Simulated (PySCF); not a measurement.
**From a computed spectrum to the compound**

A species of 7 atoms with charge 1 has these harmonic modes (PBE0, small Gaussian bases with core potentials, PySCF 2.14.0):

| cm⁻¹ | km/mol | symmetry |
| --- | --- | --- |
| 25 | 0.2 | a1 |
| 93 | 6.0 | b2 |
| 97 | 0.0 | a2 |
| 112 | 37.5 | b1 |
| 158 | 15.7 | a1 |
| 314 | 34.0 | a1 |
| 316 | 215.6 | b2 |
| 522 | 17.2 | b2 |
| 526 | 14.3 | a1 |
| 529 | 0.0 | a2 |
| 532 | 26.4 | b1 |
| 1032 | 129.0 | b2 |
| 1038 | 15.8 | a1 |
| 2001 | 3402.6 | b2 |
| 2050 | 1025.7 | a1 |

Question: Which species is it, and in which structure?

Answer: [Pr(NCS)2]+ (singlet in the valence; each metal's 4f electrons, 2 of them, lie in its core potential, out of spins and levels):
```xyz
7

Pr    0.0000    0.0000   -1.1076
N     1.7546    0.0000    0.1578
C     2.6612    0.0000    0.9745
S     3.8262    0.0000    2.0058
N    -1.7546    0.0000    0.1578
C    -2.6612    0.0000    0.9745
S    -3.8262    0.0000    2.0058
```
Ideal gas at 298.15 K and 1 bar: S = 417.5 J/(mol K), Cp = 110.5 J/(mol K), H − H(0 K) = 24.1 kJ/mol (rigid rotor, harmonic modes, spin degeneracy alone, that of the 4f electrons in the core included; the modes under 60 cm⁻¹ make these uncertain). An lcecp potential fixes the number of 4f electrons, so in runs with it no electron can move into or out of that shell.
 This is one of several that fit.

Time and hardware: the PySCF run behind this (7 atoms in its input) took 1.9 min of wall time on 2 threads of Arm Neoverse V1. The host was shared with other jobs, which can slow a run.
